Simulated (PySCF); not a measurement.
Changes within a family of molecules, several properties at once.

PySCF, CAM-B3LYP/def2-SVPD, density fitting, gas phase; each molecule at its own GFN2-xTB geometry, one conformer. Singlet excitations by full TDDFT with frozen cores and triplets by Tamm–Dancoff TDDFT. 

Torsions of the conformers computed, which needn't be the lowest (atom-mapped SMILES):
- `[CH2:1]=[CH:2][c:3]1[cH:4][p:5][cH:6][cH:7][n:8]1`: C1–C2–C3–C4 180°
- `[F:1][C:2]([F:3])([F:4])[c:5]1[cH:6][p:7][cH:8][cH:9][n:10]1`: F1–C2–C5–C6 59°
- `[CH3:1][c:2]1[cH:3][p:4][c:5]([CH:6]=[O:7])[cH:8][n:9]1`: P4–C5–C6–O7 0°

Reference: `Cc1cpccn1`, with HOMO energy -8.73 eV, LUMO energy -0.87 eV, lowest singlet excitation 4.26 eV, lowest triplet excitation 3.49 eV, mean polarisability 86.8 au and dipole moment 0.67 D.

Changes against it:

| molecule | change | Δ HOMO energy (eV) | Δ LUMO energy (eV) | Δ lowest singlet excitation (eV) | Δ lowest triplet excitation (eV) | Δ mean polarisability (au) | Δ dipole moment (D) |
| --- | --- | --- | --- | --- | --- | --- | --- |
| Cc1cpc(Cl)cn1 | H replaced by Cl | +0.09 | -0.37 | 0.00 | -0.26 | +15.7 | +1.37 |
| N#Cc1cpccn1 | CH3 replaced by CN | -0.92 | -0.90 | -0.05 | -0.13 | +3.6 | +4.29 |
| FC(F)(F)c1cpccn1 | CH3 replaced by CF3 | -0.79 | -0.67 | +0.07 | -0.05 | +0.8 | +2.92 |
| Cc1cpc(C=O)cn1 | H replaced by CHO | -0.35 | -0.92 | -0.71 | -0.42 | +17.2 | +2.42 |

Rows whose labels were lost:

| row | Δ HOMO energy (eV) | Δ LUMO energy (eV) | Δ lowest singlet excitation (eV) | Δ lowest triplet excitation (eV) | Δ mean polarisability (au) | Δ dipole moment (D) |
| --- | --- | --- | --- | --- | --- | --- |
| P | -0.10 | -0.31 | +0.02 | -0.20 | +0.8 | +1.36 |
| Q | +0.41 | -0.24 | -0.15 | -0.39 | +16.1 | -0.26 |

Task: Which row belongs to which of `C=Cc1cpccn1` (CH3 replaced by vinyl) and `Cc1cpc(F)cn1` (H replaced by F)?

Result: P = `Cc1cpc(F)cn1` and Q = `C=Cc1cpccn1`. P and Q are told apart most clearly by the mean polarisability (+0.8 against +16.1 au).

Task: Which row has the smallest HOMO–LUMO gap and which the largest, and does the HOMO or the LUMO shift more there?

Result: Smallest, counted from the reference: Q, -0.65 eV (HOMO +0.41, LUMO -0.24), the larger shift being that of the HOMO. Largest: `FC(F)(F)c1cpccn1`, +0.12 eV (HOMO -0.79, LUMO -0.67), the larger shift being that of the HOMO.

Cost: 7 timed runs behind this (TDDFT CAM-B3LYP/def2-SVPD; inputs of 11 to 15 atoms) took 27 s to 3 min of wall time each (median 1.8 min), on one thread of Arm Neoverse V1 or Intel Xeon Platinum 8488C (where recorded). Some hosts were shared, so the times are rough.
